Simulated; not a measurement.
GaMe2(k2-BH4) (C₂H₁₀BGa). The state is a triplet with charge 0. Geometry r2SCAN-D4/def2-SVP, that of the neutral singlet; atoms count from 1.

Cartesian coordinates in Å:
```
Ga 0.141 -0.014 -0.195
C 0.016 -1.715 -1.149
H -0.159 -1.554 -2.224
H -0.799 -2.334 -0.747
H 0.959 -2.278 -1.051
C 1.243 1.571 -0.502
H 0.984 2.374 0.204
H 1.112 1.947 -1.529
H 2.310 1.328 -0.376
B -1.199 0.139 1.562
H -1.924 -0.787 1.845
H -1.198 1.147 2.232
H -1.495 0.491 0.359
H 0.008 -0.316 1.573
```

At PBE0-D4/def2-TZVP a singlet of charge 0 lies 5.90 eV below the triplet at the same geometry.

Question: Estimate the Mulliken populations from the PBE0/def2-TZVP orbitals of the program.

Answer: 
```
atom  charge (e)  spin (α − β)
 Ga1       -0.21          1.04
  C2       -0.40          0.36
  H3        0.18          0.00
  H4        0.19          0.01
  H5        0.18          0.00
  C6       -0.40          0.36
  H7        0.19          0.01
  H8        0.18          0.00
  H9        0.18          0.00
 B10       -0.32          0.22
 H11        0.02          0.03
 H12        0.02          0.03
 H13        0.09         -0.04
 H14        0.09         -0.03
```
Mulliken values depend strongly on the basis.

Question: Where does the spin sit?

Answer: Summed by element: Ga 1.04, C 0.72, H 0.02, B 0.22, of 2 unpaired in all. Largest on single atoms: Ga1 1.04, C2 0.36, C6 0.36.

Question: And the Mayer bond orders between heavy atoms (over 0.3)?

Answer: Ga1–C2 0.79 (1.95 Å); Ga1–C6 0.79 (1.95 Å); Ga1–B10 0.46 (2.22 Å).
